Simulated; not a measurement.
All-electron atom: Sg II in [Rn] 5f13 6d4 7s2 (not the ground configuration). Calculated with a radial shooting solver on a logarithmic mesh with Libxc functionals: Dirac Kohn-Sham, LDA (Slater exchange, Perdew-Wang correlation), spin-unpolarised, spherical densities, finite nucleus; open shells fill j = l - 1/2 first; Fermi nuclear charge, rms radius 5.97 fm (estimated from 0.836 A^(1/3) + 0.57 fm).

Normalised radial functions P(r) = r R(r) (large component), r in bohr:

r	6s1/2
0.001206	0.1281
0.001648	0.1462
0.002251	0.1620
0.003076	0.1719
0.004202	0.1704
0.00574	0.1503
0.007842	0.1036
0.01071	0.0250
0.01464	-0.0810
0.01999	-0.1897
0.02732	-0.2486
0.03732	-0.1888
0.05098	0.0190
0.06965	0.2740
0.09515	0.3236
0.13	-0.0084
0.1776	-0.4313
0.2426	-0.3038
0.3315	0.3894
0.4528	0.6320
0.6186	-0.1578
0.8451	-1.0480
1.155	-1.0905
1.577	-0.5740
2.155	-0.1655
2.944	-0.0243
4.022	-0.0015
5.494	0.0000
7.506	0.0000

6s1/2: eigenvalue -102.62 eV, 5 radial nodes at r = 0.0116, 0.0498, 0.129, 0.281, 0.591 bohr, <r> = 1.07 bohr, 90 % of the charge inside 1.52 bohr.

The calculation behind this took 0.19 s of wall time on one thread (processor not recorded).
